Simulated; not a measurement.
The structure below was handed to an optimiser as a first guess. FeCl2 (intended: SMILES [Cl][Fe][Cl]), all coordinates scaled by 0.88.

```xyz
3

Fe     0.3830    -0.3069     0.3548
Cl     0.9501     0.3999    -1.1965
Cl    -1.3331    -0.0930     0.8417
```
Charge 0, spin multiplicity 5.

Q: Describe the outcome of relaxing it with CAM-B3LYP/def2-TZVP, unrestricted as run.

A: After 8 energy evaluations the energy has fallen by 3.48 eV and the intended bonds are there. The end point (D∞h): minimum.

Final geometry:
Bond lengths (Å): Fe1–Cl2 2.136, Fe1–Cl3 2.136; angles (°): Cl2–Fe1–Cl3 179.8.

At the end point <S²> = 6.01. The multiplicity was held at 5; other spin states were not compared, and one may lie lower. Bonds are judged by distance (1.2 times the sum of covalent radii, 1.32 for bridging hydrogen, 1.5 where pieces are held stiffly; atoms across a flat four-ring of two O, N, S or halogen bridges, and doubly bridged s-block atoms, are not joined).

The first relaxation and Hessian took very roughly 6 core-minutes.
